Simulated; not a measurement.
The neptunium ion Np2+, configuration [Rn] 5f4.5 6d0.5 (fractional occupations, a model configuration).

Method: Dirac Kohn-Sham, RPBE, spin-unpolarised, spherical densities, finite nucleus; open shells fill j = l - 1/2 first; Fermi nuclear charge, rms radius 5.7436 fm; computed with a radial shooting solver on a logarithmic mesh with Libxc functionals.

Energy parts (eV):
part                       energy
total                  -785325.52
kinetic                 965952.44
electron-nucleus      -2029457.60
Hartree                 291476.84
exchange-correlation    -13297.20

Orbitals (lengths in bohr, moments of r in powers of bohr; r(90%) holds 90 % of the orbital's charge):
orbital  occ.  eigenvalue (eV)       <r^4>      <r>  r(90%)  small-component weight
1s1/2       2        -118749.1   1.853e-07  0.01344  0.0249                1.31e-01
2s1/2       2        -22280.11  0.00002500  0.05561  0.0881                3.08e-02
2p1/2       2        -21514.62  0.00001422  0.04494  0.0762                3.10e-02
2p3/2       4        -17476.23  0.00002735  0.05531  0.0899                2.61e-02
3s1/2       2        -5652.712   0.0008883   0.1448   0.214                1.06e-02
3p1/2       2        -5299.361   0.0007507   0.1359   0.206                1.06e-02
3p3/2       4        -4366.258    0.001208   0.1545   0.232                9.13e-03
3d3/2       4        -3800.563   0.0007627   0.1332   0.207                9.02e-03
3d5/2       6        -3612.301   0.0008736   0.1387   0.214                8.66e-03
4s1/2       2        -1458.038     0.01793   0.3146   0.451                3.86e-03
4p1/2       2        -1297.263     0.01819   0.3126   0.453                3.76e-03
4p3/2       4        -1052.697     0.02799   0.3493   0.504                3.21e-03
4d3/2       4        -795.1130     0.02921   0.3456   0.512                3.00e-03
4d5/2       6        -750.2591     0.03289   0.3565   0.527                2.86e-03
4f5/2       6        -411.6064     0.03449   0.3448   0.534                2.52e-03
4f7/2       8        -399.8087     0.03653   0.3502   0.542                2.47e-03
5s1/2       2        -334.0324      0.3209   0.6541   0.923                1.25e-03
5p1/2       2        -270.9923      0.3837   0.6795   0.967                1.16e-03
5p3/2       4        -212.4920      0.5968   0.7587    1.08                9.64e-04
5d3/2       4        -119.8163       1.011   0.8482    1.23                7.68e-04
5d5/2       6        -111.1291       1.156   0.8764    1.28                7.26e-04
5f5/2     4.5         -15.8669       13.69    1.407    2.30                3.17e-04
5f7/2       0         -14.9383       15.98    1.453    2.38                3.01e-04
6s1/2       2         -61.0042       7.898    1.449    2.06                3.00e-04
6p1/2       2         -42.8627       12.84    1.619    2.33                2.39e-04
6p3/2       4         -33.4912       22.33    1.855    2.67                1.81e-04
6d3/2     0.5         -13.9280       122.5    2.736    4.14                8.02e-05
6d5/2       0         -13.2682       144.4    2.856    4.32                7.32e-05
7s1/2       0         -14.6951       285.6    3.571    5.07                5.05e-05
7p1/2       0         -11.0199       543.1    4.199    5.95                3.62e-05
7p3/2       0          -9.7733       794.5    4.635    6.53                3.10e-05

The highest occupied level is 6d3/2 at -13.928 eV. The configuration is held as typed, so some empty levels lie below it. The electron density at the nucleus is 6.76e+06 e/bohr^3. Summed over all electrons, <r^2> = 59.37 bohr^2, which gives a Langevin (diamagnetic) susceptibility term of -47 x 10^-6 cm^3/mol. The density falls to 0.001 e/bohr^3 at r = 3.92 bohr.

Time and hardware: the calculation behind this took 0.25 s on one thread (processor not recorded).
